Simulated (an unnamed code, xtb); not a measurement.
One start relaxed at several levels (xtb for GFN2-xTB, else the unnamed code in def2-TZVP with def2 ECPs; the unnamed code runs restricted): TaO2(OH), start shape: T-shaped.

```xyz
5

Ta    -0.0001    -0.8705     0.5721
O      0.6567     0.5219     2.0377
O     -0.6570    -2.2629    -0.8936
O     -0.1248     0.8670    -1.0228
H      0.1252     1.7445    -0.6935
```
Charge 0, spin multiplicity 1.

The start has about Cs symmetry, which a relaxation tends to keep; saddle points are then followed down their imaginary modes, and whether a run stops on one can hang on numerical noise. Bonds are judged by distance (1.2 times the sum of covalent radii, 1.32 for bridging hydrogen, 1.5 where pieces are held stiffly; atoms across a flat four-ring of two O, N, S or halogen bridges, and doubly bridged s-block atoms, are not joined).

```tsv
level	first stationary point	lowering from it (kcal/mol)	final structure	point group	O–Ta bonds (Å)	O–H bonds (Å)	lowest mode (cm⁻¹)	rough cost (core-s, shared machine)
GFN2-xTB	minimum	0.0	same bonds, trigonal planar	C2v	1.751 to 1.803	0.957	33	-
B3LYP (VWN5)-D3(BJ)	first-order saddle, 148i cm⁻¹	7.4	same bonds, pyramidal, angles summing to 326°	C1	1.747 to 1.927	0.960	184	300
```

Spin–orbit coupling is left out, which matters for heavy atoms.
